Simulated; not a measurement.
Neutral promethium, 61 electrons, occupied as [Xe] 4f5 6s2. All-electron calculation, scalar-relativistic Kohn-Sham, Wu-Cohen GGA, spin-polarised, spherical densities, finite nucleus; open shells are filled with parallel spins first (spin-orbit coupling, left out, can overturn this in heavy ions); Fermi nuclear charge, rms radius 4.962 fm. Program: a radial shooting solver on a logarithmic mesh with Libxc functionals.

Normalised radial functions P(r) = r R(r), r in bohr:

```
   r/bohr * 5p up, o 4f down (the largest magnitude, 0.946, reaches the edge; | marks zero, & curves that meet)
0.0009565                             &
 0.001122                             &
 0.001307                             &
 0.001533                             &
 0.001785                             &
 0.002078                             &
 0.002439                             &
 0.002839                             &
 0.003305                             &
 0.003879                             &
 0.004516                             &
 0.005299                             &
 0.006169                             o*
 0.007182                             o*
 0.008428                             o*
 0.009811                             o*
  0.01142                             o*
   0.0134                             o *
   0.0156                             o *
  0.01831                             o  *
  0.02132                             o  *
  0.02482                             o   *
  0.02912                             o    *
   0.0339                             o    *
  0.03979                             o     *
  0.04632                             o     *
  0.05392                             o     *
  0.06328                             o    *
  0.07367                             |o  *
  0.08576                             |o*
   0.1006                             * o
   0.1172                          *  | o
   0.1375                       *     |  o
   0.1601                     *       |    o
   0.1863                    *        |      o
   0.2187                     *       |         o
   0.2546                        *    |           o
   0.2963                             *               o
   0.3478                             |     *            o
   0.4049                             |         *           o
   0.4751                             |            *           o
   0.5531                             |           *             o
   0.6439                             |      *                   o
   0.7556                             *                         o
   0.8797                    *        |                        o
    1.032            *                |                     o
    1.202      *                      |                   o
    1.399    *                        |                o
    1.642    *                        |             o
    1.911        *                    |          o
    2.225            *                |        o
    2.611                  *          |      o
     3.04                      *      |     o
    3.567                         *   |   o
    4.153                           * |  o
    4.835                            *|  o
    5.673                             * o
    6.605                             *o
    7.689                             *o
    9.023                             *o
     10.5                             *o
    12.33                             &
    14.35                             &
```

5p up: eigenvalue -23.274 eV, 3 radial nodes at r = 0.100, 0.297, 0.752 bohr, <r> = 1.68 bohr, 90 % of the charge inside 2.47 bohr. 4f down (empty): eigenvalue -0.033 eV, 0 radial nodes, <r> = 1.21 bohr, 90 % of the charge inside 2.20 bohr.

The run behind this took 0.25 s on one thread of Arm Neoverse V2. The host was shared, so the time is rough.
